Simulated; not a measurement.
F$_{3}$Ga, triplet, at a GFN2-xTB geometry (such geometries of metal compounds can be far from the true shape) (a higher spin typed on purpose: for a closed-shell molecule this is an excited state), atoms displaced at random by about 0.05 Å a coordinate.

The program was given this input:
Input:
```yaml
crystal:
  periodic: [false, false, false]
  atoms:
    - {symbol: Ga, position_ang: [-0.16733870, -0.07226781, 0.17855793]}
    - {symbol: F, position_ang: [-1.70671812, -1.22723731, -0.05542868]}
    - {symbol: F, position_ang: [0.66656920, 1.59997071, -0.83149124]}
    - {symbol: F, position_ang: [1.83657459, -0.10484271, 0.32003009]}
basis:
  gaussian:
    orbitals: def2-SVP
hamiltonian:
  xc: b3lyp
magnetization: {spin_polarized: true, initial_magnetization: 2}
relax: {}
```

Problem. What <S^2> does B3LYP/def2-SVP give?

Solution. 2.006

Problem. Predict the Mulliken (on the basis functions themselves) charges in atom order from B3LYP/def2-SVP.

Solution. Ga1 0.74, F2 -0.37, F3 -0.18, F4 -0.18

Problem. What is the computed total energy at the end of the optimisation (B3LYP/def2-SVP)?

Solution. -2223.896969 Ha

Problem. Give the number of basis functions at the level B3LYP/def2-SVP.

Solution. 74

Problem. What dipole moment does B3LYP/def2-SVP give?

Solution. 2.32 D
